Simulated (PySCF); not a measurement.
H4BCl2NO (SMILES N.OB(Cl)Cl), singlet, at a GFN2-xTB geometry; CISD/def2-SVP run with PySCF.

Here is a job for PySCF.
```python
from pyscf import gto, scf, ci

mol = gto.M(
    atom='''
B    -0.190393    0.182075   -0.244475
Cl    1.574003    0.614552    0.154417
Cl   -0.984474   -0.706332    1.189061
O    -0.944110    1.170090   -0.842188
H    -1.082361    1.970713   -0.340417
N    -0.050460   -0.997949   -1.385165
H    -0.955055   -1.100146   -1.843859
H     0.214761   -1.873086   -0.934838
H     0.658734   -0.722670   -2.063973
''',
    basis='def2-svp',
    charge=0,
    spin=0,
    verbose=4,
    max_memory=1800,
)

mf = scf.RHF(mol)
mf.kernel()

myci = ci.CISD(mf, frozen=13)
myci.kernel()
print('E(CISD) = %.10f' % myci.e_tot)
```

Question: Write the output that PySCF gives for this input, abridged.

Answer: 
```
PySCF version 2.14.0

[INPUT] verbose = 4
[INPUT] num. atoms = 9
[INPUT] num. electrons = 58
[INPUT] charge = 0
[INPUT] spin (= nelec alpha-beta = 2S) = 0
[INPUT] symmetry False subgroup None
[INPUT] Mole.unit = angstrom
[INPUT] Symbol           X                Y                Z      unit          X                Y                Z       unit  Magmom
[INPUT]  1 B     -0.190393000000   0.182075000000  -0.244475000000 AA   -0.359790626034   0.344071884130  -0.461990794303 Bohr   0.0
[INPUT]  2 Cl     1.574003000000   0.614552000000   0.154417000000 AA    2.974434589244   1.161334969304   0.291805838977 Bohr   0.0
[INPUT]  3 Cl    -0.984474000000  -0.706332000000   1.189061000000 AA   -1.860386236755  -1.334774033016   2.246999635401 Bohr   0.0
[INPUT]  4 O     -0.944110000000   1.170090000000  -0.842188000000 AA   -1.784109331463   2.211149641092  -1.591504665395 Bohr   0.0
[INPUT]  5 H     -1.082361000000   1.970713000000  -0.340417000000 AA   -2.045365857910   3.724107840120  -0.643294898146 Bohr   0.0
[INPUT]  6 N     -0.050460000000  -0.997949000000  -1.385165000000 AA   -0.095355580246  -1.885850296284  -2.617582487333 Bohr   0.0
[INPUT]  7 H     -0.955055000000  -1.100146000000  -1.843859000000 AA   -1.804792383896  -2.078974637036  -3.484388522314 Bohr   0.0
[INPUT]  8 H      0.214761000000  -1.873086000000  -0.934838000000 AA    0.405839472238  -3.539619547757  -1.766587790836 Bohr   0.0
[INPUT]  9 H      0.658734000000  -0.722670000000  -2.063973000000 AA    1.244826848939  -1.365648378439  -3.900343698497 Bohr   0.0

nuclear repulsion = 285.584346117511
number of shells = 46
number of NR pGTOs = 172
number of NR cGTOs = 98
basis = def2-svp
ecp = {}

******** <class 'pyscf.scf.hf.RHF'> ********
method = RHF
initial guess = minao
damping factor = 0
level_shift factor = 0
DIIS = <class 'pyscf.scf.diis.CDIIS'>
diis_start_cycle = 1
diis_space = 8
diis_damp = 0
SCF conv_tol = 1e-09
SCF conv_tol_grad = None
SCF max_cycles = 50
direct_scf = True
direct_scf_tol = 1e-13
Set gradient conv threshold to 3.16228e-05
Initial guess from minao.
init E= -1075.6262783483
  HOMO = -0.394801389618762  LUMO = 0.103831061451546  gap/eV = 13.56848
cycle= 1 E= -1074.97719504859  delta_E= 0.649  |g|= 0.632  |ddm|= 2.75
  HOMO = -0.373503976214425  LUMO = 0.100009622815128  gap/eV = 12.88496
cycle= 2 E= -1075.06321974823  delta_E= -0.086  |g|= 0.321  |ddm|= 0.849
  HOMO = -0.389346783089622  LUMO = 0.12815716611111  gap/eV = 14.08200
cycle= 3 E= -1075.08429700209  delta_E= -0.0211  |g|= 0.054  |ddm|= 0.28
  HOMO = -0.397933845547364  LUMO = 0.133665222185588  gap/eV = 14.46555
cycle= 4 E= -1075.08526812671  delta_E= -0.000971  |g|= 0.0117  |ddm|= 0.074
  HOMO = -0.395781322004053  LUMO = 0.133559654891024  gap/eV = 14.40410
cycle= 5 E= -1075.0853232317  delta_E= -5.51e-05  |g|= 0.00384  |ddm|= 0.0184
  HOMO = -0.396060887091122  LUMO = 0.133678029653255  gap/eV = 14.41493
cycle= 6 E= -1075.08532932047  delta_E= -6.09e-06  |g|= 0.00127  |ddm|= 0.00619
  HOMO = -0.396238103721893  LUMO = 0.133614989398483  gap/eV = 14.41804
cycle= 7 E= -1075.08533015342  delta_E= -8.33e-07  |g|= 0.000332  |ddm|= 0.00245
  HOMO = -0.396232261767982  LUMO = 0.133656652896495  gap/eV = 14.41901
cycle= 8 E= -1075.08533021753  delta_E= -6.41e-08  |g|= 7.1e-05  |ddm|= 0.000731
  HOMO = -0.396240781768168  LUMO = 0.13365529397563  gap/eV = 14.41921
cycle= 9 E= -1075.08533022038  delta_E= -2.84e-09  |g|= 2.14e-05  |ddm|= 0.000165
  HOMO = -0.396242255322433  LUMO = 0.133656895656339  gap/eV = 14.41929
cycle= 10 E= -1075.08533022054  delta_E= -1.65e-10  |g|= 5.04e-06  |ddm|= 3.26e-05
  HOMO = -0.396241554728665  LUMO = 0.133656973337039  gap/eV = 14.41927
Extra cycle  E= -1075.08533022055  delta_E= -1.05e-11  |g|= 2.2e-06  |ddm|= 8.27e-06
converged SCF energy = -1075.08533022055

******** <class 'pyscf.ci.cisd.RCISD'> ********
CISD nocc = 16, nmo = 85
frozen orbitals 13
max_cycle = 50
direct = 0
conv_tol = 1e-09
max_cycle = 50
max_space = 12
lindep = 0
nroots = 1
Init t2, MP2 energy = -0.726262685667814
RCISD converged
E(RCISD) = -1075.730791689672  E_corr = -0.6454614691173313
E(CISD) = -1075.7307916897
```
